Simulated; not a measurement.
Reactions of H7NSi3, SMILES `[SiH3][SiH]1N[SiH2]1`.

Isolated molecules relaxed with PBE0-D4/def2-TZVP; ΔE leaves out vibrations. CCSD(T)/CBS is the MP2 limit (def2-TZVPP, def2-QZVPP) plus CCSD(T) − MP2 in def2-TZVPP, frozen cores. This one scheme is used for every species, atoms too. For atomizations the MP2-based limit and the directly extrapolated one differ by several kJ/mol either way, and by 10 to 25 for some Ge, Se and Sn compounds, so smaller differences from it don't rank the levels. DFT in def2-TZVPP. No spin–orbit coupling; open shells (•) take unrestricted orbitals. Spin–orbit coupling would lower the free atoms: a little for Si. Bonds to Br, Zn are less sure, by a few kJ/mol each and by 10 to 20 or more in all where they break to atoms, as the def2 sets lack core-valence functions. Scalar relativity is left out up to krypton. One conformer a species, not always the lowest. Close contacts that the SMILES don't draw, and that count in the energies: H···Si 1.63 Å in `[SiH3][SiH]1N[SiH2]1`.

| reaction | CCSD(T)/CBS(def2) (kJ/mol) |
| --- | --- |
| `[SiH3][SiH]1N[SiH2]1` + `[ZnH2]` → `[ZnH][SiH]1N[SiH2]1` + SiH₄ | -93 |
| `[SiH3][SiH]1N[SiH2]1` + `C=O` → `O=C[SiH]1N[SiH2]1` + SiH₄ | ? |
| `[SiH3][SiH]1N[SiH2]1` → 7 H• + N• + 3 Si• | 3271 |
| `[SiH3][SiH]1N[SiH2]1` + HBr → `Br[SiH]1N[SiH2]1` + SiH₄ | -170 |
| `[SiH3][SiH]1N[SiH2]1` + HCl → `Cl[SiH]1N[SiH2]1` + SiH₄ | -170 |

**Question.** Fill in the missing values. (An estimate is asked.)

**Answer.** The calculation gave: `[SiH3][SiH]1N[SiH2]1` + `C=O` → `O=C[SiH]1N[SiH2]1` + SiH₄: -54.7 kJ/mol.

Largest T1 diagnostic: 0.017, for `[SiH3][SiH]1N[SiH2]1`.

Wall times of runs on species here (2 to 11 atoms): PBE0-D4/def2-TZVPP single point (10 runs), 0.2 to 3.7 s each; PBE0-D4/def2-TZVP vibrational analysis (9 runs), 1.5 s to 2.2 min each; PBE0-D4/def2-TZVP relaxation (10 runs), 0.65 to 48 s each; CCSD(T)/def2-TZVPP single point (8 runs), 0.25 s to 2.1 min each. They ran on 2 to 4 threads of various AMD EPYC, Arm Neoverse and Intel Xeon processors (where recorded). Some hosts were shared, and the program was a development build.
